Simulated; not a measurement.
`C=NBF` + ethanol → `CCOBF` + `C=N`  (ligand exchange at a B–N bond)

Calculated with an electronic-structure code (gas phase, PBE0-D4/def2-TZVP geometries, no zero-point term in ΔE). CBS: MP2 limit from def2 TZ/QZ plus the TZ coupled-cluster correction, frozen cores. This one scheme is used for every species. DFT in def2-TZVPP. B3LYP here is the variant with VWN-RPA as its local correlation; programs differ in this. HSE06 is defined as in plane-wave codes. One conformer a species, not always the lowest.

`C=NBF`:

Cartesian coordinates in Å:
```
C 0.192 -0.540 1.179
N -0.001 -0.038 0.064
B -0.163 0.542 -1.166
F -1.346 0.485 -1.788
H 0.027 0.026 2.103
H 0.535 -1.575 1.294
H 0.757 1.100 -1.687
```

`CCO`:

Z-matrix (Å, degrees):
```
C
C 1 1.513
H 1 1.092 2 110.6
H 1 1.093 2 110.8 3 120.4
H 1 1.095 2 111.1 3 -120.1
O 2 1.413 1 112.9 3 56.8
H 2 1.099 1 110.2 3 -178.8
H 2 1.093 1 110.3 3 -60.9
H 6 0.961 2 108.2 1 58.8
```

`CCOBF`:

Cartesian coordinates in Å:
```
C 0.697 1.201 -0.595
C -0.109 -0.070 -0.699
O 0.258 -0.972 0.336
B -0.589 -1.298 1.320
F -0.155 -2.130 2.257
H 0.454 1.868 -1.426
H 1.766 0.982 -0.629
H 0.482 1.724 0.339
H 0.087 -0.576 -1.647
H -1.182 0.142 -0.645
H -1.708 -0.873 1.388
```

`C=N`:

Z-matrix (Å, degrees):
```
C
N 1 1.261
H 1 1.096 2 124.9
H 1 1.092 2 118.8 3 -180.0
H 2 1.021 1 111.0 3 -0.0
```

```json
{"level": "BLYP-D4", "ΔE (kJ/mol)": "-56.3", "difference from CCSD(T)/CBS": "13.0"}
{"level": "HSE06-D4", "ΔE (kJ/mol)": "-57.4", "difference from CCSD(T)/CBS": "11.9"}
{"level": "BHLYP-D4", "ΔE (kJ/mol)": "-66.3", "difference from CCSD(T)/CBS": "3.0"}
{"level": "B2PLYP", "ΔE (kJ/mol)": "-64.9", "difference from CCSD(T)/CBS": "4.4"}
{"level": "PBE0", "ΔE (kJ/mol)": "-56.9", "difference from CCSD(T)/CBS": "12.4"}
{"level": "B3LYP", "ΔE (kJ/mol)": "-58.5", "difference from CCSD(T)/CBS": "10.8"}
{"level": "LC-ωPBE", "ΔE (kJ/mol)": "-61.8", "difference from CCSD(T)/CBS": "7.5"}
{"level": "HF/def2-TZVPP", "ΔE (kJ/mol)": "-76.3", "difference from CCSD(T)/CBS": "-7.0"}
{"level": "HF/def2-QZVPP", "ΔE (kJ/mol)": "-76.6", "difference from CCSD(T)/CBS": "-7.3"}
{"level": "HF/CBS(def2)", "ΔE (kJ/mol)": "-76.7", "difference from CCSD(T)/CBS": "-7.4"}
{"level": "CCSD(T)/CBS", "ΔE (kJ/mol)": "-69.3", "difference from CCSD(T)/CBS": "0"}
```

Largest T1 diagnostic among the species: 0.014.

From BLYP to BHLYP (50 % exact exchange), in def2-TZVPP and without D4, ΔE moves by −10.4 kJ/mol. At CCSD(T), def2-SVP lies −5.8 kJ/mol from the extrapolated value and def2-TZVPP −2.9 kJ/mol.

CCSD(T)/CBS has its own doubt, a few kJ/mol and more with outer-core shells, so smaller differences from it don't rank the levels.

Wall times of runs on species here (5 to 11 atoms): BLYP-D4/def2-TZVPP single point (4 runs), 0.9 to 1.7 s each on 2 to 4 threads; CCSD(T)/def2-SVP single point (4 runs), 0.6 to 4.6 s each on 2 to 4 threads; BHLYP-D4/def2-TZVPP single point (4 runs), 1.1 to 2.3 s each on 2 to 4 threads; MP2/def2-QZVPP single point (3 runs), 12 to 20 s each on 2 to 4 threads; CCSD(T)/def2-QZVPP single point, 21 s on 2 threads; PBE0-D4/def2-TZVP vibrational analysis (4 runs), 11 s to 2 min each on 2 to 4 threads. The processor was Arm Neoverse V1 (where recorded). Some hosts were shared, so the times are rough. The program was a development build.
